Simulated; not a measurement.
Results of a calculation; reference values are marked as such.
Problem. All-electron atom: Th in [Rn] 6d2 7s2 (the NIST ground configuration). Level of theory: scalar-relativistic Kohn-Sham, LDA (Slater exchange, Perdew-Wang correlation), spin-unpolarised, spherical densities, finite nucleus; Fermi nuclear charge, rms radius 5.7848 fm (a radial shooting solver on a logarithmic mesh with Libxc functionals). Some entries of the table are withheld. Estimate them.

| orbital | occ. | eigenvalue (hartree) | <r^2> (bohr^2) |
|---|---|---|---|
| 1s | 2 | -4036.112 | 0.0002789 |
| 2s | 2 | -748.5870 | 0.004178 |
| 2p | 6 | (1) | 0.003691 |
| 3s | 2 | -187.6229 | 0.02677 |
| 3p | 6 | -153.7120 | 0.02845 |
| 3d | 10 | -123.1268 | 0.02365 |
| 4s | 2 | -47.13833 | 0.1244 |
| 4p | 6 | -36.04149 | 0.1445 |
| 4d | 10 | -24.49266 | 0.1583 |
| 4f | 14 | -12.11906 | 0.1610 |
| 5s | 2 | -10.39915 | 0.5433 |
| 5p | 6 | -7.00361 | 0.6911 |
| 5d | 10 | -3.34399 | 0.9803 |
| 6s | 2 | -1.69410 | 2.620 |
| 6p | 6 | -0.86326 | 3.957 |
| 7s | 2 | (2) | 18.44 |
| 6d | 2 | -0.11806 | 11.67 |

Solution. 
(1) 2p eigenvalue (hartree): -627.1991
(2) 7s eigenvalue (hartree): -0.16762

Run time: the calculation behind this took 0.2 s (wall time) on one thread (processor not recorded).
